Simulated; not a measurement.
Reactions of AlFGeH4 (`[F][GeH2][AlH2]`).

Computed with an electronic-structure code on PBE0-D4/def2-TZVP structures; ΔE is electronic, products minus reactants. CCSD(T)/CBS adds triple-zeta CCSD(T) − MP2 to the extrapolated MP2 energy (def2 sets, frozen cores). This one scheme is used for every species, atoms too. DFT in def2-TZVPP. B3LYP here is the variant with VWN-RPA as its local correlation; programs differ in this. Open shells (•) are unrestricted, without spin–orbit coupling. Spin–orbit coupling would lower the free atoms: a little for Al, F; clearly for Ge. Elements past krypton have def2 core potentials. For Ga, Ge, I, Se, Te outer-core shells are correlated without core-valence functions, so the limit isn't a true one: a few kJ/mol of doubt a bond, and 10 to 20 or more in all where bonds break to atoms. Scalar relativity is left out up to krypton. Each species was taken in one conformer, which may not be the lowest.

```json
{"reaction": "`[F][GeH2][AlH2]` + HI → `[F][GeH2][I]` + `[AlH3]`", "B3LYP-D4 (kcal/mol)": "-14.2", "CCSD(T)/CBS(def2) (kcal/mol)": "-14.5"}
{"reaction": "`[F][GeH2][AlH2]` + `C=O` → `O=[CH][GeH2][AlH2]` + H–F", "B3LYP-D4 (kcal/mol)": "16.3", "CCSD(T)/CBS(def2) (kcal/mol)": "14.4"}
{"reaction": "`[F][GeH2][AlH2]` → Al• + F• + Ge• + 4 H•", "B3LYP-D4 (kcal/mol)": "437.6", "CCSD(T)/CBS(def2) (kcal/mol)": "444.2"}
{"reaction": "`[F][GeH2][AlH2]` + `S[SiH]1C[SiH2]1` → `[AlH2][C@H]1[SiH2][Si@@H]1S` + `[F][GeH3]`", "B3LYP-D4 (kcal/mol)": "-4.2", "CCSD(T)/CBS(def2) (kcal/mol)": "-6.0"}
{"reaction": "`[F][GeH2][AlH2]` + `[SiH3]C[Se][SiH3]` → `[F][GeH]([AlH2])[SiH3]` + `[SiH3]C[SeH]`", "B3LYP-D4 (kcal/mol)": "8.7", "CCSD(T)/CBS(def2) (kcal/mol)": "9.4"}
{"reaction": "`[F][GeH2][AlH2]` + `[GaH2][SeH]` → `[F][GeH2][GaH2]` + `[AlH2][SeH]`", "B3LYP-D4 (kcal/mol)": "-5.0", "CCSD(T)/CBS(def2) (kcal/mol)": "-5.2"}
{"reaction": "`[F][GeH2][AlH2]` + `[CH3][Zn][TeH]` → `[CH3][Zn][Te][GeH2][F]` + `[AlH3]`", "B3LYP-D4 (kcal/mol)": "-14.6", "CCSD(T)/CBS(def2) (kcal/mol)": "-16.0"}
{"reaction": "`[F][GeH2][AlH2]` + `CO[SiH](C)O` → `C[O][GeH2][AlH2]` + `C[SiH](O)F`", "B3LYP-D4 (kcal/mol)": "-1.9", "CCSD(T)/CBS(def2) (kcal/mol)": "-3.3"}
{"reaction": "`[F][GeH2][AlH2]` + `N=C[SiH3]` → `[F][GeH2]/[N]=C/[SiH3]` + `[AlH3]`", "B3LYP-D4 (kcal/mol)": "1.8", "CCSD(T)/CBS(def2) (kcal/mol)": "1.6"}
```

Largest T1 diagnostic: 0.018, for Al•.

Wall-clock times of runs on species here (2 to 13 atoms): PBE0-D4/def2-TZVPP single point (23 runs), 0.15 to 13 s each on 2 to 4 threads, plus one NVIDIA H100 GPU for 2 of the runs; B3LYP-D4/def2-TZVPP single point (23 runs), 0.25 to 12 s each on 2 to 4 threads, plus one NVIDIA H100 GPU for 2 of the runs; PBE0-D4/def2-TZVP relaxation (23 runs), 0.76 to 77 s each on 2 to 4 threads, plus one NVIDIA H100 GPU for 2 of the runs; PBE0-D4/def2-TZVP vibrational analysis (17 runs), 1.2 s to 2.7 min each on 2 to 4 threads, plus one NVIDIA H100 GPU for one of the runs. They ran on various AMD EPYC, Arm Neoverse and Intel Xeon processors (where recorded). Some hosts and some GPUs were shared, so the times are rough. The program was a development build.
